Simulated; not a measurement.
Reaction (redistribution): `[F][Ti]([Cl])([Cl])[Cl]` + `C[Se][Ga]([F])[F]` → `C[Se][Ti]([Cl])([Cl])[Cl]` + `[F][Ga]([F])[F]`

Computed with an electronic-structure code on PBE0-D4/def2-TZVP structures; ΔE is electronic, products minus reactants. CCSD(T)/CBS is the MP2 limit (def2-TZVPP, def2-QZVPP) plus CCSD(T) − MP2 in def2-TZVPP, frozen cores. Functionals use def2-TZVPP. For Ga, Se, Ti outer-core shells are correlated without core-valence functions, which leaves a few kJ/mol of doubt a bond. Scalar relativity is left out up to krypton. One conformer a species, not always the lowest.

```tsv
level	ΔE (eV)
ωB97X-V	1.12
BLYP	1.14
LC-ωPBE	1.20
CCSD/def2-SVP	0.91
CCSD(T)/def2-SVP	0.81
SCS-MP2/def2-TZVPP	0.69
MP2/def2-QZVPP	0.60
MP2/CBS(def2)	0.62
```

(1) What does CCSD(T)/CBS give? (Best estimate.)

Largest T1 diagnostic among the species: 0.025, so the coupled-cluster value is less sure than usual.

## Answers

(1) The calculation gave: +0.87 eV. The listed levels differ from it by 0.25, 0.27, 0.33, 0.04, -0.06, -0.18, -0.27, -0.25 eV.

In def2-TZVPP, CCSD(T) changes the Hartree–Fock value by −0.34 eV (the triples alone add −0.12 eV) and MP2 changes it by −0.59 eV. The D4 term adds −0.09 eV with B3LYP and −0.05 eV with PBE0; it sums over pairs of atoms, weighted by their polarisabilities, and B3LYP, whose exchange is more repulsive, gets the larger term.

B3LYP here is the variant with VWN-RPA as its local correlation; programs differ in this.

CCSD(T)/CBS has its own doubt, a few kJ/mol and more with outer-core shells, so smaller differences from it don't rank the levels.

Wall-clock times of runs on species here (4 to 9 atoms): LC-wPBE/def2-TZVPP single point (3 runs), 0.65 to 16 s each on 2 to 4 threads, plus one NVIDIA H100 GPU for one of the runs; PBE0-D4/def2-TZVP vibrational analysis (4 runs), 17 s to 3.2 min each on 2 to 4 threads, plus one NVIDIA H100 GPU for one of the runs. They ran on various AMD EPYC, Arm Neoverse and Intel Xeon processors. The hosts and some GPUs were shared, so the times are rough. The program was a development build.
